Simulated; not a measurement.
Th III, 88 electrons, occupied as [Hg] 5f1 6p5.75 6d1 6f0.25 (fractional occupations, a model configuration).

All-electron calculation, Dirac Kohn-Sham, PBE, spin-unpolarised, spherical densities, point nucleus; open shells are shared between the two j in proportion to 2j + 1. Program: a radial shooting solver on a logarithmic mesh with Libxc functionals.

Energy parts (hartree):
part                       energy
total                 -26535.5674
kinetic                32187.8778
electron-nucleus      -68159.4484
Hartree                 9895.3631
exchange-correlation    -459.3599

Orbitals (lengths in bohr, moments of r in powers of bohr; <r^-3> diverges for s and p1/2; r(max) is where P^2 peaks):
| orbital | occ. | eigenvalue (hartree) | <r^4> | <r^-3> | r(max) | <r> |
|---|---|---|---|---|---|---|
| 1s1/2 | 2 | -4036.093 | 2.195e-07 | - | 0.008434 | 0.01409 |
| 2s1/2 | 2 | -747.8787 | 0.00003014 | - | 0.05016 | 0.05841 |
| 2p1/2 | 2 | -720.4743 | 0.00001738 | - | 0.03601 | 0.04745 |
| 2p3/2 | 4 | -594.2418 | 0.00003171 | 32620 | 0.04469 | 0.05741 |
| 3s1/2 | 2 | -187.6638 | 0.001075 | - | 0.1414 | 0.1520 |
| 3p1/2 | 2 | -175.2577 | 0.0009162 | - | 0.1311 | 0.1430 |
| 3p3/2 | 4 | -146.3435 | 0.001421 | 8014 | 0.1484 | 0.1610 |
| 3d3/2 | 4 | -126.6154 | 0.0009056 | 1422 | 0.1144 | 0.1390 |
| 3d5/2 | 6 | -120.6858 | 0.001028 | 1108 | 0.1190 | 0.1443 |
| 4s1/2 | 2 | -47.45025 | 0.02212 | - | 0.3154 | 0.3314 |
| 4p1/2 | 2 | -41.90701 | 0.02270 | - | 0.3116 | 0.3303 |
| 4p3/2 | 4 | -34.45601 | 0.03397 | 2085 | 0.3455 | 0.3663 |
| 4d3/2 | 4 | -25.60247 | 0.03627 | 345.1 | 0.3338 | 0.3643 |
| 4d5/2 | 6 | -24.22522 | 0.04061 | 261.9 | 0.3436 | 0.3753 |
| 4f5/2 | 6 | -12.61276 | 0.04572 | 63.46 | 0.2943 | 0.3677 |
| 4f7/2 | 8 | -12.26172 | 0.04835 | 59.56 | 0.2986 | 0.3732 |
| 5s1/2 | 2 | -10.73252 | 0.4179 | - | 0.6608 | 0.6983 |
| 5p1/2 | 2 | -8.62681 | 0.5112 | - | 0.6822 | 0.7293 |
| 5p3/2 | 4 | -6.92368 | 0.7733 | 474.6 | 0.7541 | 0.8088 |
| 5d3/2 | 4 | -3.85503 | 1.388 | 63.57 | 0.8225 | 0.9166 |
| 5d5/2 | 6 | -3.60580 | 1.574 | 47.60 | 0.8466 | 0.9454 |
| 6s1/2 | 2 | -2.10654 | 10.26 | - | 1.423 | 1.550 |
| 6p1/2 | 1.91667 | -1.50969 | 16.64 | - | 1.560 | 1.733 |
| 6p3/2 | 3.83333 | -1.22970 | 26.79 | 75.88 | 1.749 | 1.951 |
| 5f5/2 | 0.428571 | -0.56926 | 21.89 | 4.367 | 1.159 | 1.606 |
| 6d3/2 | 0.4 | -0.55797 | 119.9 | 6.020 | 2.326 | 2.759 |
| 5f7/2 | 0.571429 | -0.54663 | 24.61 | 3.980 | 1.183 | 1.649 |
| 6d5/2 | 0.6 | -0.53467 | 137.7 | 4.446 | 2.410 | 2.858 |
| 6f5/2 | 0.107143 | -0.18551 | 3929 | 0.2152 | 6.046 | 6.768 |
| 6f7/2 | 0.142857 | -0.18436 | 4054 | 0.2111 | 6.118 | 6.826 |

The highest occupied level is 6f7/2 at -5.017 eV. The density falls to 0.001 e/bohr^3 at r = 4.17 bohr.

Time and hardware: the calculation behind this took 0.34 s on one thread (processor not recorded).
